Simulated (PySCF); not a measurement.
PySCF input file for Al2(mu-H)2(F)4 (Al₂F₄H₂), SMILES [AlH]([F])[F].[F][AlH][F] (of the two monomers; the molecule is their bridged dimer), neutral, multiplicity 1, PBE-D3(BJ)/def2-SVP. Geometry: PBE-D3(BJ)/def2-SVP. The isomer is the one that the SMILES or the coordinates give; other isomers of the formula were not compared.

```python
import numpy as np
from pyscf import gto, scf, dft, df
from pyscf.hessian import thermo

mol = gto.M(
    atom='''
    Al    0.00000000    0.00000000    1.27255036
    Al    0.00000000    0.00000000   -1.27255036
    H     1.19446303    0.00000000    0.00000000
    F     0.00000000    1.46768652    2.05980368
    F     0.00000000   -1.46768652    2.05980368
    H    -1.19446303    0.00000000    0.00000000
    F     0.00000000    1.46768652   -2.05980368
    F     0.00000000   -1.46768652   -2.05980368
    ''',
    basis='def2-SVP',
    charge=0,
    spin=0,
    max_memory=1600,
    verbose=3,
)
mf = dft.RKS(mol, xc='pbe').density_fit(auxbasis='def2-universal-jkfit')
mf.disp = 'd3bj'
mf.grids.level = 3
mf.conv_tol = 1e-11
mf.max_cycle = 100
mf.kernel()

# [left out here: the lines that compute and print the analytic Hessian (its translational invariance restored by hand, since the grid's response is missing), thermochemistry and intensities]
```

Program output:

```
converged SCF energy = -884.61409585625

WARN: DFTD3 does not support analytical Hessian, using finite difference


WARN: Mole.unit (angstrom) is changed to Bohr

Mode                                 0                   1                   2
Irrep
Freq [cm^-1]                       54.6391             82.6516            150.8908
Reduced mass [au]                  14.0497             18.9984             20.9629
Force const [Dyne/A]                0.0247              0.0765              0.2812
Char temp [K]                      78.6136            118.9172            217.0982
Normal mode                   x     y     z       x     y     z       x     y     z
       0  Al                 0.00  0.03  0.00    0.00  0.00 -0.00    0.00 -0.08  0.00
       1  Al                -0.00  0.03  0.00   -0.00  0.00 -0.00   -0.00  0.08  0.00
       2   H                -0.00  0.10  0.00    0.00  0.00 -0.00   -0.00  0.00  0.00
       3   F                -0.00 -0.03  0.11    0.11 -0.00  0.00    0.00 -0.03 -0.09
       4   F                 0.00 -0.03 -0.11   -0.11 -0.00 -0.00   -0.00 -0.03  0.09
       5   H                 0.00  0.10  0.00    0.00  0.00 -0.00    0.00  0.00  0.00
       6   F                 0.00 -0.03 -0.11   -0.11 -0.00 -0.00   -0.00  0.03 -0.09
       7   F                -0.00 -0.03  0.11    0.11 -0.00  0.00    0.00  0.03  0.09
Mode                                 3                   4                   5
Irrep
Freq [cm^-1]                      160.3760            199.9142            227.4447
Reduced mass [au]                  19.1269             24.4284             17.6009
Force const [Dyne/A]                0.2898              0.5752              0.5365
Char temp [K]                     230.7453            287.6320            327.2423
Normal mode                   x     y     z       x     y     z       x     y     z
       0  Al                 0.00 -0.00 -0.03    0.12  0.00  0.00    0.00 -0.00 -0.08
       1  Al                -0.00  0.00  0.03   -0.12 -0.00  0.00    0.00  0.00 -0.08
       2   H                 0.01  0.00  0.00   -0.00 -0.00 -0.02    0.00  0.00 -0.07
       3   F                -0.00  0.04 -0.10   -0.05  0.00  0.00   -0.00 -0.07  0.06
       4   F                -0.00 -0.04 -0.10   -0.05 -0.00  0.00   -0.00  0.07  0.06
       5   H                -0.01  0.00  0.00   -0.00  0.00  0.02    0.00  0.00 -0.07
       6   F                 0.00  0.04  0.10    0.05 -0.00 -0.00   -0.00  0.07  0.06
       7   F                 0.00 -0.04  0.10    0.05  0.00 -0.00   -0.00 -0.07  0.06
Mode                                 6                   7                   8
Irrep
Freq [cm^-1]                      229.3298            383.0559            624.1541
Reduced mass [au]                  12.8262             21.5615              1.0248
Force const [Dyne/A]                0.3974              1.8640              0.2352
Char temp [K]                     329.9546            551.1322            898.0188
Normal mode                   x     y     z       x     y     z       x     y     z
       0  Al                 0.10 -0.00  0.00    0.00  0.00  0.10   -0.00 -0.00 -0.00
       1  Al                 0.10  0.00  0.00   -0.00  0.00 -0.10   -0.00 -0.00  0.00
       2   H                 0.13  0.00  0.00   -0.04  0.00  0.00    0.00  0.70 -0.00
       3   F                -0.07  0.00 -0.00   -0.00  0.07  0.01    0.02 -0.00 -0.00
       4   F                -0.07 -0.00 -0.00   -0.00 -0.07  0.01   -0.02 -0.00  0.00
       5   H                 0.13 -0.00  0.00    0.04  0.00 -0.00    0.00 -0.70 -0.00
       6   F                -0.07 -0.00 -0.00    0.00  0.07 -0.01    0.02 -0.00  0.00
       7   F                -0.07  0.00 -0.00   -0.00 -0.07 -0.01   -0.02 -0.00 -0.00
Mode                                 9                  10                  11
Irrep
Freq [cm^-1]                      750.9864            795.8554            823.3680
Reduced mass [au]                  18.9269             20.1760              1.1946
Force const [Dyne/A]                6.2892              7.5293              0.4772
Char temp [K]                    1080.5022           1145.0587           1184.6432
Normal mode                   x     y     z       x     y     z       x     y     z
       0  Al                -0.00 -0.00  0.07    0.00  0.00 -0.08   -0.00  0.02  0.00
       1  Al                 0.00  0.00  0.07   -0.00  0.00  0.08    0.00  0.02 -0.00
       2   H                -0.00  0.00  0.05    0.04  0.00  0.00    0.00  0.64 -0.00
       3   F                -0.00 -0.09 -0.05    0.00  0.08  0.05   -0.00 -0.03 -0.03
       4   F                -0.00  0.09 -0.05    0.00 -0.08  0.05    0.00 -0.03  0.03
       5   H                 0.00  0.00  0.05   -0.04  0.00 -0.00    0.00  0.64  0.00
       6   F                 0.00  0.09 -0.05   -0.00  0.08 -0.05   -0.00 -0.03  0.03
       7   F                 0.00 -0.09 -0.05   -0.00 -0.08 -0.05    0.00 -0.03 -0.03
Mode                                12                  13                  14
Irrep
Freq [cm^-1]                      951.3809            979.1685           1297.9278
Reduced mass [au]                  22.5387              6.0415              1.0153
Force const [Dyne/A]               12.0196              3.4128              1.0077
Char temp [K]                    1368.8253           1408.8054           1867.4291
Normal mode                   x     y     z       x     y     z       x     y     z
       0  Al                -0.00  0.10 -0.00   -0.00  0.10  0.00    0.01  0.00  0.00
       1  Al                 0.00 -0.10  0.00   -0.00  0.10 -0.00   -0.01 -0.00  0.00
       2   H                 0.00 -0.00 -0.00   -0.00 -0.25  0.00   -0.00  0.00  0.70
       3   F                 0.00 -0.07 -0.04    0.00 -0.06 -0.03    0.01 -0.00 -0.00
       4   F                -0.00 -0.07  0.04   -0.00 -0.06  0.03    0.01  0.00 -0.00
       5   H                -0.00 -0.00  0.00    0.00 -0.25 -0.00   -0.00  0.00 -0.70
       6   F                -0.00  0.07 -0.04    0.00 -0.06  0.03   -0.01 -0.00  0.00
       7   F                 0.00  0.07  0.04   -0.00 -0.06 -0.03   -0.01  0.00  0.00
Mode                                15                  16                  17
Irrep
Freq [cm^-1]                     1370.6552           1486.1102           1539.3964
Reduced mass [au]                   1.0602              1.0372              1.0140
Force const [Dyne/A]                1.1736              1.3496              1.4158
Char temp [K]                    1972.0677           2138.1816           2214.8487
Normal mode                   x     y     z       x     y     z       x     y     z
       0  Al                 0.03 -0.00 -0.00    0.00 -0.00 -0.02   -0.00 -0.00 -0.01
       1  Al                 0.03  0.00  0.00   -0.00  0.00 -0.02   -0.00 -0.00  0.01
       2   H                -0.69  0.00 -0.00   -0.00  0.00  0.69   -0.70  0.00 -0.00
       3   F                -0.00 -0.00 -0.00    0.00 -0.00 -0.00   -0.00  0.00  0.00
       4   F                -0.00  0.00 -0.00    0.00  0.00 -0.00   -0.00 -0.00  0.00
       5   H                -0.69 -0.00  0.00    0.00 -0.00  0.69    0.70  0.00 -0.00
       6   F                -0.00  0.00 -0.00   -0.00  0.00 -0.00    0.00  0.00 -0.00
       7   F                -0.00 -0.00 -0.00   -0.00 -0.00 -0.00    0.00 -0.00 -0.00
temperature 298.1500 [K]
pressure 101325.00 [Pa]
Rotational constants [GHz] 3.03395 1.22460 0.88120
Symmetry number 4
Zero-point energy (ZPE) 0.02758 [Eh]   72417.765 [J/mol]
                           tot       elec      trans        rot        vib
Entropy [J/mol/K]       371.251      0.000    169.640    109.705     91.906
Cv [J/mol/K]            104.028      0.000     12.472     12.472     79.084
Cp [J/mol/K]            112.342      0.000     20.786     12.472     79.084
Internal energy [J/mol]                      3718.434   3718.434  86303.691
Internal energy [Eh]   -884.57839  -884.61410
Enthalpy [J/mol]                             6197.391   3718.434  86303.691
Enthalpy [Eh]          -884.57745
Gibbs free energy [J/mol]                  -44380.785 -28990.216  58902.014
Gibbs free energy [Eh] -884.61961
mode   freq/cm-1   IR/(km/mol)
   1       54.64         4.471
   2       82.65         0.000
   3      150.89         0.000
   4      160.38         0.000
   5      199.91         0.000
   6      227.44       104.211
   7      229.33        87.326
   8      383.06         0.000
   9      624.15         0.000
  10      750.99       141.517
  11      795.86         0.000
  12      823.37        34.060
  13      951.38         0.000
  14      979.17       310.855
  15     1297.93         0.000
  16     1370.66       354.793
  17     1486.11       786.993
  18     1539.40         0.000
max |gradient| / (hartree/bohr): 0.000293099631336134
APT charges: [ 1.5548  1.5548 -0.4077 -0.5735 -0.5735 -0.4077 -0.5735 -0.5735]
```

Self-consistency was reached.
